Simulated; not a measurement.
Results of a calculation; reference values are marked as such.
All-electron atom: Mt V in [Rn] 5f14 6d5.

Code: a radial shooting solver on a logarithmic mesh with Libxc functionals. Model: scalar-relativistic Kohn-Sham, r2SCAN, spin-polarised, spherical densities, finite nucleus; open shells are filled with parallel spins first (spin-orbit coupling, left out, can overturn this in heavy ions); meta-GGA in the generalised Kohn-Sham scheme; Fermi nuclear charge, rms radius 6.02 fm (estimated from 0.836 A^(1/3) + 0.57 fm).

Energy parts (eV):
| part | energy |
|---|---|
| total | -1186182.70 |
| kinetic | 1534389.92 |
| electron-nucleus | -3124869.36 |
| Hartree | 421878.39 |
| exchange-correlation | -17581.65 |

Orbitals (lengths in bohr, moments of r in powers of bohr; r(max) is where P^2 peaks):
orbital  occ.  eigenvalue (eV)    r(max)
1s down     1        -178694.5  0.005667
1s up       1        -178694.5  0.005667
2s up       1        -35967.87   0.03617
2s down     1        -35967.60   0.03617
2p up       3        -27554.71   0.03305
2p down     3        -27554.46   0.03305
3s up       1        -9612.427    0.1042
3s down     1        -9612.393    0.1042
3p up       3        -7353.088    0.1118
3p down     3        -7353.046    0.1118
3d up       5        -5895.633   0.09258
3d down     5        -5895.478   0.09258
4s up       1        -2738.771    0.2310
4s down     1        -2738.602    0.2311
4p up       3        -2005.357    0.2561
4p down     3        -2005.250    0.2561
4d up       5        -1447.820    0.2588
4d down     5        -1447.660    0.2588
4f up       7        -919.0158    0.2192
4f down     7        -918.8419    0.2192
5s up       1        -720.0898    0.4637
5s down     1        -719.5389    0.4637
5p up       3        -480.0415    0.5269
5p down     3        -479.6077    0.5270
5d up       5        -279.6088    0.5805
5d down     5        -279.2613    0.5808
6s up       1        -158.3703    0.9357
6s down     1        -156.7760    0.9316
6p up       3         -96.7375     1.136
5f up       7         -95.1756    0.6530
5f down     7         -94.4035    0.6527
6p down     3         -93.1165     1.124
6d up       5         -48.1955     1.472
6d down     0         -42.8369     1.442

The highest occupied level is 6d up at -48.196 eV. The density falls to 0.001 e/bohr^3 at r = 3.36 bohr. The electron density at the nucleus is 3.073e+07 e/bohr^3 (large components only). For comparison, the ionisation energy in NIST's Atomic Spectra Database is 50 eV (theoretical). In exact Kohn-Sham theory the highest level is minus the ionisation energy, but local and semilocal functionals leave it too shallow, through self-interaction and a potential that decays too fast; potentials with the right tail come closer. Summed over all electrons, <r^2> = 48.24 bohr^2, which gives a Langevin (diamagnetic) susceptibility term of -38.2 x 10^-6 cm^3/mol. The spin density at the nucleus is -287.9 e/bohr^3 (1s -0.5, 2s -23.5, 3s 12.3, 4s 25.7, 5s -0.6, 6s -301.3). Spin moment in Bohr magnetons: 5.

The run behind this took 0.4 s of wall time on one thread (processor not recorded).
